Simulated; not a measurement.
All-electron atom: U I in [Rn] 5f3 6d1 7s2.

Calculated with a radial shooting solver on a logarithmic mesh with Libxc functionals: scalar-relativistic Kohn-Sham, exchange-only LDA, spin-polarised, spherical densities, point nucleus; open shells are filled with parallel spins first (spin-orbit coupling, left out, can overturn this in heavy ions).

Energy parts (Ry):
| part | energy |
|---|---|
| total | -55910.8245 |
| kinetic | 65843.2975 |
| electron-nucleus | -141670.7133 |
| Hartree | 20813.0725 |
| exchange | -896.4813 |

Orbitals (lengths in bohr, moments of r in powers of bohr; r(max) is where P^2 peaks):
orbital  occ.  eigenvalue (Ry)       <r^4>   <1/r>      <r>    r(max)
1s down     1        -8527.421   1.955e-07   123.0  0.01364  0.008119
1s up       1        -8527.421   1.955e-07   123.0  0.01364  0.008119
2s up       1        -1594.356  0.00002679   28.96  0.05730   0.04829
2s down     1        -1594.355  0.00002679   28.96  0.05730   0.04829
2p up       3        -1324.148  0.00002443   24.15  0.05341   0.04128
2p down     3        -1324.147  0.00002443   24.15  0.05341   0.04128
3s up       1        -402.4168   0.0009462   10.67   0.1479    0.1367
3s down     1        -402.3981   0.0009462   10.67   0.1479    0.1367
3p up       3        -327.4609    0.001130   9.315   0.1522    0.1395
3p down     3        -327.4417    0.001130   9.315   0.1522    0.1395
3d up       5        -262.5657   0.0008720   8.645   0.1384    0.1140
3d down     5        -262.5501   0.0008719   8.646   0.1384    0.1140
4s up       1        -102.3866     0.01916   4.656   0.3203    0.3044
4s down     1        -102.3718     0.01916   4.655   0.3203    0.3044
4p up       3        -77.91257     0.02668   4.090   0.3452    0.3256
4p down     3        -77.89888     0.02668   4.090   0.3452    0.3256
4d up       5        -53.34769     0.03357   3.695   0.3583    0.3286
4d down     5        -53.33264     0.03354   3.695   0.3582    0.3286
4f up       7        -27.29242     0.03884   3.352   0.3548    0.2852
4f down     7        -27.27141     0.03875   3.352   0.3547    0.2852
5s up       1        -22.72655      0.3468   2.100   0.6670    0.6327
5s down     1        -22.65360      0.3448   2.103   0.6661    0.6323
5p up       3        -15.15341      0.5758   1.808   0.7520    0.7039
5p down     3        -15.05844      0.5716   1.812   0.7506    0.7031
5d up       5         -7.21928       1.199   1.496   0.8850    0.7977
5d down     5         -7.09910       1.187   1.500   0.8827    0.7960
6s up       1         -3.50398       8.364  0.8973    1.470     1.347
6s down     1         -3.35379       8.445  0.8956    1.472     1.347
6p up       3         -1.68712       21.03  0.7105    1.821     1.612
6p down     3         -1.54928       21.73  0.7062    1.831     1.615
7s up       1         -0.28767       528.3  0.3115    4.027     3.436
7s down     1         -0.22375       720.8  0.2919    4.297     3.576
5f up       3         -0.22155       21.63  0.9053    1.503     1.067
6d up       1         -0.14810       331.4  0.3998    3.261     2.420
5f down     0         -0.08067       32.84  0.8951    1.548     1.063
6d down     0         -0.06217       782.8  0.3587    3.762     2.503

The highest occupied level is 6d up at -2.015 eV. Spin moment in Bohr magnetons: 4.

Cost: the run behind this took 0.42 s of wall time on one thread (processor not recorded).
